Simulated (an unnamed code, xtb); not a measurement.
# C2H6FGaS: which of two structures lies lower

Structure X: a singlet given by its coordinates. Structure Y: `[CH3][Ga]([SH])[CH2]F`, a singlet. Both are isolated molecules in the gas phase, relaxed with B3LYP/def2-SVP; the shapes shown needn't be the lowest conformers.

X (Å):

```xyz
11

C     0.2839    1.9518    0.0131
C    -0.2843   -1.5877    0.5985
F    -1.0768   -0.0883   -1.9726
Ga   -0.3721    0.1374   -0.3532
S     1.2305   -2.3199   -0.1917
H    -0.5800    2.6225    0.1477
H     0.9083    1.9927    0.9173
H     0.8646    2.3143   -0.8487
H    -0.0326   -1.4818    1.6632
H    -1.1437   -2.2643    0.4992
H     0.7140   -2.4456   -1.4374
```

Close contacts (Å): C1–Ga4 1.96, C2–Ga4 1.97, C2–S5 1.86, F3–Ga4 1.78, Ga4–S5 2.94, C1–H6 1.10, C1–H7 1.10, C1–H8 1.10, C2–H9 1.10, C2–H10 1.10, S5–H11 1.35.

Y (Å):

```xyz
11

C    -1.6268   -0.1194    0.3616
C    -2.2867   -3.5870    0.4001
F    -3.5651   -3.1639    0.7577
Ga   -1.0871   -2.0057    0.1362
S     0.9944   -2.5580   -0.4688
H    -2.1416    0.0107    1.3267
H    -0.7692    0.5672    0.3150
H    -2.3401    0.1519   -0.4341
H     1.4496   -1.2851   -0.5321
H    -1.8959   -4.2518    1.1921
H    -2.3556   -4.1921   -0.5225
```

**Question.** Which of the two would you expect CCSD(T)/def2-SVP + ΔMP2/def2-TZVPP electronic energies to favour?

**Answer.** Structure X; the calculation gives E(Y) − E(X) = +0.668 eV.

The same difference at several levels:

| level | geometry | E(Y) − E(X) (eV) | departure from the last row (eV) | job, with rough time for the two |
| --- | --- | --- | --- | --- |
| GFN2-xTB | GFN2-xTB | +0.875 | +0.206 | optimisation |
| HF/STO-3G | GFN2-xTB | −0.332 | −1.000 | single point, 4.1 s |
| r2SCAN-D4/def2-SVP | GFN2-xTB | +0.621 | −0.048 | single point, 12 s |
| B3LYP/def2-SVP | B3LYP/def2-SVP | +0.552 | −0.117 | optimisation, 11 min |
| HF/def2-SVP | B3LYP/def2-SVP | +0.517 | −0.152 | part of the CCSD(T) run |
| MP2/def2-SVP | B3LYP/def2-SVP | +0.769 | +0.101 | part of the CCSD(T) run |
| CCSD(T)/def2-SVP | B3LYP/def2-SVP | +0.681 | +0.013 | single point |
| CCSD(T)/def2-SVP + ΔMP2/def2-TZVPP | B3LYP/def2-SVP | +0.668 |  | single point, 2.8 min |

HF/STO-3G puts the two in the other order. The largest departure from CCSD(T)/def2-SVP + ΔMP2/def2-TZVPP is that of HF/STO-3G, 1.000 eV. A small imaginary or near-zero mode remains, so no thermal terms are given. The last row adds to CCSD(T) the change of the MP2 difference between the two basis sets, here −0.013 eV.

The correlated steps freeze 17 core orbitals; the filled d shell of Ga is correlated, in a basis made for valence electrons. Run with the unnamed code, xtb 6.7.1; the last row on 2 threads of AMD EPYC (Zen 3) on a shared host.
